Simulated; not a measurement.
Consider the isomerisation: `CCB(C)O` → `BC(O)CC`.

Computed with an electronic-structure code on PBE0-D4/def2-TZVP structures; ΔE is electronic, products minus reactants. CCSD(T)/CBS is the MP2 limit (def2-TZVPP, def2-QZVPP) plus CCSD(T) − MP2 in def2-TZVPP, frozen cores. Functionals use def2-TZVPP. B3LYP here is the variant with VWN-RPA as its local correlation; programs differ in this. Each species was taken in one conformer, which may not be the lowest. Close contacts that the SMILES don't draw, and that count in the energies: O···B 1.67 Å in `BC(O)CC`.

**Question.** Is it downhill or uphill in electronic energy at CCSD(T)/CBS, and by how much? (Estimate.)

**Answer.** The program gave: Uphill: ΔE = +64.9 kcal/mol.

**Question.** What do these levels give: PBE0-D4, B2PLYP, PBE0, B3LYP, HF/def2-TZVPP, MP2/def2-TZVPP, SCS-MP2/def2-TZVPP, CCSD/def2-TZVPP, CCSD(T)/def2-TZVPP, HF/def2-QZVPP, SCS-MP2/def2-QZVPP, CCSD/CBS(def2)? (Best estimate.)

**Answer.** The calculation gave: PBE0-D4 64.3, B2PLYP 65.5, PBE0 64.4, B3LYP 65.8, HF/def2-TZVPP 69.4, MP2/def2-TZVPP 64.8, SCS-MP2/def2-TZVPP 64.1, CCSD/def2-TZVPP 65.3, CCSD(T)/def2-TZVPP 64.3, HF/def2-QZVPP 69.5, SCS-MP2/def2-QZVPP 64.6, CCSD/CBS(def2) 65.9 kcal/mol.

Largest T1 diagnostic among the species: 0.011.

From PBE to PBE0 (25 % exact exchange), in def2-TZVPP and without D4, ΔE moves by +1.7 kcal/mol. In def2-TZVPP, CCSD(T) changes the Hartree–Fock value by −5.1 kcal/mol (the triples alone add −1.0 kcal/mol) and MP2 changes it by −4.5 kcal/mol.

Wall-clock times of runs on species here (14 atoms): PBE0-D4/def2-TZVPP single point (2 runs), 3 to 3.3 s each; PBE0-D4/def2-TZVP relaxation (2 runs), 34 to 35 s each; MP2/def2-QZVPP single point (2 runs), 31 to 50 s each; PBE0-D4/def2-TZVP vibrational analysis, 3.1 min; CCSD(T)/def2-TZVPP single point (2 runs), 4.1 to 4.6 min each. They ran on 4 threads of Arm Neoverse V1 or Arm Neoverse V2. The hosts were shared with other jobs. The program was a development build.
